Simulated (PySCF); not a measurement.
All values below come from PBE-D3(BJ)/def2-TZVP // PBE-D3(BJ)/def2-SVP in PySCF. Isolated molecules, 0 K electronic values unless said otherwise. One relaxed conformer stands for a flexible species; it need not be the lowest. 

Reference species: [B(F)3(N(CH3)3)] (neutral, multiplicity 1).

| Property | Value |
|---|---|
| HOMO–LUMO gap | 7.59 eV |
| HOMO | -7.78 eV |

Changed species: [B(F)3(H2O)] (adduct with H2O; the reference has adduct with N(CH3)3).

Give the shifts of the HOMO–LUMO gap and HOMO.

the HOMO–LUMO gap falls by 0.05 eV, to 7.54 eV; the HOMO falls by 1.01 eV, to -8.79 eV.
